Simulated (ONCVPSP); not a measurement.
## Configuration tests for selenium (ONCV)

ONCVPSP 4.0.1 input, shortened (lines: element, Z, core and valence counts, functional; n l f; lmax; l rc ep ncon nbas qcut; lloc lpopt rc5 dvloc0; l nproj debl; icmod fcfact rcfact), PBE, scalar-relativistic:

```
  Se 34.00    6    2        4      upf
    1    0    2.00
    2    0    2.00
    2    1    6.00
    3    0    2.00
    3    1    6.00
    3    2   10.00
    4    0    2.00
    4    1    4.00
    1
    0    1.65    0.00    5    9    4.10
    1    1.90    0.00    4    7    3.90
    4    5    1.30    0.00
    0    3    3.20
    1    2    2.20
    2    0.35    1.10
```

Energies are relative to the spin-unpolarised reference configuration 4s2 4p4; without spin polarisation the order of configurations can differ from experiment.

| valence configuration | charge | ΔE all-electron (eV) | error AE − PS (meV) |
| --- | --- | --- | --- |
| 4s2 4p3 | +1 | 10.845 | -2.1 |
| 4s2 4p2 | +2 | 31.194 | -11 |
| 4s2 4p1 | +3 | 62.062 | -41 |
| 4s1 4p4 | +1 | 22.382 | -9.1 |

Run time: the ONCVPSP run behind this took 4 s on one thread (processor not recorded).
